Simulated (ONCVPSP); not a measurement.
**Building the ONCV potential for Fr (Z = 87) (PBE, scalar-relativistic).**

| Property | Result |
| --- | --- |
| Element | Fr (Z = 87) |
| Generator | ONCVPSP 4.0.1 |
| Type | optimised norm-conserving Vanderbilt (ONCV) |
| Functional | PBE |
| Relativity | scalar-relativistic |
| Frozen core | [Xe] 4f14 5d10 |
| Valence charge | 9 |
| Reference configuration | 6s2 6p6 7s0.5 (charge +0.5) |
| Partial waves | 6s+7s: rc 2.85 bohr, ncon 3, nbas 8, qcut 5.3 1/bohr, 2 projectors; 6p: rc 2.80 bohr, ncon 5, nbas 10, qcut 4.7 1/bohr, 3 projectors, debl 1.6 Ha; d scattering state at 0.42 Ha: rc 2.50 bohr, ncon 4, nbas 7, qcut 4.5 1/bohr, 2 projectors, debl 0.3 Ha |
| Local potential | polynomial inside 2.10 bohr (lpopt 5, dvloc0 2 Ha) |
| Core correction | none |

In the d channel the program set the typed energies aside and used 0.050, 0.350 Ha.

Poles of the logarithmic derivatives, all-electron (AE) and pseudo (PS). s: poles at -1.0, 2.2 (AE) and -1.0, 2.1, 4.1 (PS) Ha. p: poles at -0.1, 3.3 (AE) and -0.1, 3.3 (PS) Ha. d: poles at -2.2, 1.6 (AE) and 1.6, 4.5 (PS) Ha. Test radii: s 2.90, p 2.85, d 2.54 bohr.

- Cutoffs needed: 7.8 Ha and 9.5 Ha (the cutoffs (Ha) at which the residual kinetic energy of the hardest occupied pseudo-wave falls to 1 and 0.1 mHa per electron)
- Ghost test: no bound ghost flagged; GHOST(+) flagged for s at 106.6 eV
- Largest excitation error: -19 meV (all-electron minus pseudo) for 6s2 6p5 7s1, out of 4 test configurations

Run time: the ONCVPSP run behind this took 5.2 s on one thread (processor not recorded).
